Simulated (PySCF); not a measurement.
Computed with PySCF 2.14.0, delta-SCF UKS SCAN, pcX-2 on the ionised atom, pcseg-1 elsewhere, spin-free X2C. Geometries: GFN2-xTB; isolated species, one conformer each. Values against the vacuum level.

Problem. Rank by computed C 1s binding energy, lowest first.
A. C6 in `[CH3:1][S:2](=[O:3])(=[O:4])[CH-:5][C:6]#[N:7]`
B. C2 in `[CH2:1]=[C:2]([C:3]#[N:4])[C:5]#[N:6]`
C. C3 in `[Cl:1][c:2]1[cH:3][nH:4][cH:5][n:6]1`
D. C3 in `[N:1]#[C:2]/[CH:3]=[CH:4]/[C:5]#[N:6]`

Solution. A (286.83 eV), C (291.37 eV), D (293.02 eV), B (293.90 eV).

From the lowest up, the atoms are bonded to: N (triple bond) and C in a species of charge -1 (286.83); N (aromatic in the SMILES), C (aromatic in the SMILES) and H (291.37); C (double bond), C and H (293.02); C (double bond) and 2 C (293.90).

Problem. Rank by computed N 1s binding energy, lowest first.
A. Nitrogen in `CS(=O)(=O)[CH-]C#N`
B. N4 in `[Cl:1][c:2]1[cH:3][nH:4][cH:5][n:6]1`
C. Nitrogen in `N#C/C=C/C#N`

Solution. A (399.10 eV), C (405.64 eV), B (407.12 eV).

The highest is bonded to 2 C (aromatic in the SMILES) and H, the lowest to C (triple bond) in a species of charge -1; the range is 8.02 eV.

The basis sets have no added diffuse functions, a weakness for anions.

Timing: 4 timed runs behind this (inputs of 8 to 11 atoms) took 14 s to 1.8 min of wall time each, on one thread (processor not recorded).
